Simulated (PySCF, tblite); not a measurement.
A complex of Zn2+ and 4 × ammonia

A gas-phase complex of Zn2+ and 4 × ammonia; charge +2, singlet. The structure comes from a short search (6 tight-binding starts) and was relaxed by PBE0-D3(BJ)/def2-SVPD; another way of binding may lie lower. No frequency run checks that it is a minimum.

Parts: 1 = Zn2+ ([Zn+2]), atoms 1, charge +2; 2 = ammonia (N), atoms 2–5; 3 = ammonia (N), atoms 6–9; 4 = ammonia (N), atoms 10–13; 5 = ammonia (N), atoms 14–17.

Coordinates in Å:
```
Zn1     1.009    0.234   -1.699
N2      2.204   -1.307   -1.013
H3      2.081   -1.513   -0.018
H4      3.206   -1.131   -1.123
H5      2.038   -2.196   -1.490
N6      1.067    1.802   -0.353
H7      0.630    1.588    0.547
H8      0.592    2.646   -0.683
H9      2.015    2.106   -0.120
N10     1.715    0.877   -3.532
H11     2.613    1.364   -3.480
H12     1.087    1.532   -4.006
H13     1.863    0.121   -4.205
N14    -0.935   -0.440   -1.899
H15    -1.106   -0.953   -2.768
H16    -1.632    0.308   -1.892
H17    -1.226   -1.078   -1.154
```

Contacts between parts, classed by geometry: Zn1···N10 2.067 Å (bond); Zn1···N6 2.067 Å (bond); Zn1···N14 2.067 Å (bond); Zn1···N2 2.067 Å (bond).

The parts are joined by the bonds Zn1–N10 and Zn1–N6 and Zn1–N14 and Zn1–N2, so these are energies of forming such bonds; deforming the relaxed parts to their shape in the adduct costs 0.7 kcal/mol, which the interaction energies leave out.

Interaction energies are complex less parts, with the parts frozen as they stand in it; counterpoise-corrected, in kcal/mol (PySCF).

How strongly do the parts interact, level by level?


```
                 level  interaction  superposition error removed
wB97M-D3(BJ)/def2-SVPD      -347.77                       -10.78
 PBE0-D3(BJ)/def2-SVPD      -355.79                        -9.58
```

What holds them together? Decompose the wB97M-D3(BJ)/def2-SVPD energy: frozen parts, their antisymmetrised product, then relaxation.

electrostatic -353.1, Pauli repulsion +159.6, orbital relaxation -158.2, dispersion correction -6.8 kcal/mol, which sum to the value before the counterpoise correction; the Pauli term holds the exchange-correlation of the frozen density too. Of the attraction, 68 % is electrostatic, 31 % is orbital relaxation, 1 % is dispersion correction.

The parts were also relaxed and run alone, at the levels used for the complex: shieldings by PBE0/pcSseg-1; core levels by delta-SCF with SCAN, pcX-2 on the ionised atom and pcseg-1 elsewhere, spin-free X2C.

What does binding change?


| property | alone | in the complex | change |
| --- | --- | --- | --- |
| shielding of Zn1 (ppm) | 2507.0 | 1562.7 | -944.3 |
| shielding of N10 (ppm) | 266.6 | 253.9 | -12.7 |
| shielding of N6 (ppm) | 266.6 | 254.0 | -12.6 |
| N2 1s core level (eV) | 405.54 | 415.49 | +9.95 |
| N10 1s core level (eV) | 405.54 | 415.50 | +9.95 |
| N14 1s core level (eV) | 405.54 | 415.50 | +9.95 |

Multiply charged ions in the gas phase bind far more strongly than in solution.

The 4 runs behind this took 6.1 min in all, one thread each of Arm Neoverse N1 on a shared host, launched as `OMP_NUM_THREADS=1 python cluster_run.py task.json out`.
